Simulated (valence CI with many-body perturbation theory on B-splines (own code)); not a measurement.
## Pa59+: what the settings do

Computed by valence CI with perturbative core correlation (CI+MBPT): four valence electrons over a frozen Dirac-Fock core [Ar] 3d10, radial functions for each j: 6 s, 6 p, 5 d, 3 f, 1 g, with the one-electron correlation potential Σ1 (screened to all orders), the two-electron term Σ2, the three-electron term Σ3, Breit, model QED; selected single and double excitations, second order for the rest, scaled by the run's own slope (own B-spline code, finite nucleus).

No measured spectrum was set against this ion. As an estimate, large intervals hold to a few tenths of a per cent, small ones and those within an open d or f shell to about a per cent.

The reference run has the lowest level (4s^2 4p1/2^2) J=0 and an ionisation energy of 4078.85 eV. Its largest variational space holds 9336 state functions.

Levels are named by their leading jj configuration (3d3/2^4 stands for four electrons in 3d with j = 3/2), which in mixed levels can hold well under half, so a name can repeat and another be missing.

Changed runs:
A. three-electron term on → off
B. screening of Σ1 on → off
C. Davidson tolerance 2e-05 → 0.0003
D. correlating orbitals by l 3 3 3 2 1 → 2 2 1 1 0; natural orbitals for correlation on → off (bad on purpose)

Excitation energies of the reference run in cm⁻¹, and shifts in cm⁻¹:

| Level | Reference | A | B | C | D |
| --- | --- | --- | --- | --- | --- |
| (4s^2 4p1/2 4p3/2) J=1 | 2318780 | -162 | +179 | 0 | -496 |
| (4s^2 4p1/2 4p3/2) J=2 | 2364660 | -68 | +178 | 0 | -55 |
| (4s 4p1/2^2 4p3/2) J=2 | 3478110 | -375 | +141 | 0 | -571 |
| (4s 4p1/2^2 4p3/2) J=1 | 3634990 | -188 | +139 | 0 | +30 |
| (4s^2 4p1/2 4d3/2) J=2 | 4047010 | -342 | +90 | 0 | +40 |
| (4s^2 4p1/2 4d3/2) J=1 | 4255210 | +73 | +94 | 0 | +1280 |
| (4s^2 4p1/2 4d5/2) J=2 | 4638640 | -186 | +163 | 0 | +268 |
| (4s^2 4p1/2 4d5/2) J=3 | 4649570 | -139 | +163 | 0 | +756 |
| (4s^2 4p3/2^2) J=2 | 4719180 | -134 | +357 | 0 | -418 |
| (4s^2 4p3/2^2) J=0 | 4818790 | +51 | +357 | 0 | +215 |
| (4s 4p1/2^2 4d3/2) J=1 | 5219630 | -497 | +52 | 0 | -37 |
| (4s 4p1/2^2 4d3/2) J=2 | 5262790 | -388 | +54 | 0 | +337 |
| Ionisation energy (eV) | 4078.85 | +0.18 | +0.09 | 0 | -0.26 |

No effect on these energies: C.

Time and hardware: 5 timed runs behind this took 34 to 42 s of wall time each (median 40 s), on one thread of Arm Neoverse N1. The hosts were shared with other jobs, which can slow a run.
